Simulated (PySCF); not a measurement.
2-methyl-1,3,2-dioxaborolane (C3H7BO2), SMILES O1CCOB1C. Heavy atoms are numbered as in [CH3:1][B:2]1[O:3][CH2:4][CH2:5][O:6]1. Hydrogens are named by the atom that carries them.

Coordinates come from a PBE0-D3(BJ)/def2-SVP optimisation. The values are those of a single conformer.

Method: PySCF with PBE/def2-TZVP.

ESP charges are fitted to the potential on shells at 1.4 to 2.0 van der Waals radii. Atomic charges (e), one atom of each kind:

```
atom      meta-Löwdin  Löwdin    IAO  Mulliken  ESP fit
--------  -----------  ------  -----  --------  -------
C1 (CH3)        -0.48   -0.26  -0.60     -0.44    -1.00
B2               0.40   -0.91   0.47      0.22     0.88
O3              -0.36    0.37  -0.39     -0.24    -0.44
C4 (CH2)        -0.03   -0.27  -0.09     -0.05    -0.03
H on C1          0.13    0.15   0.16      0.14     0.23
H on C4          0.12    0.13   0.15      0.10     0.09
```

### Question
Give the Mayer and Wiberg (Löwdin basis) orders of the bonds. (The exact figures need the calculation; the answer reports its results.)

### Answer

| bond | Mayer | Wiberg |
|---|---|---|
| C1–B2 | 1.04 | 1.32 |
| B2–O3 | 1.28 | 1.79 |
| O3–C4 | 1.01 | 1.37 |
| C4–C5 | 1.01 | 1.19 |
| B2–O6 | 1.28 | 1.79 |
| C5–O6 | 1.01 | 1.37 |
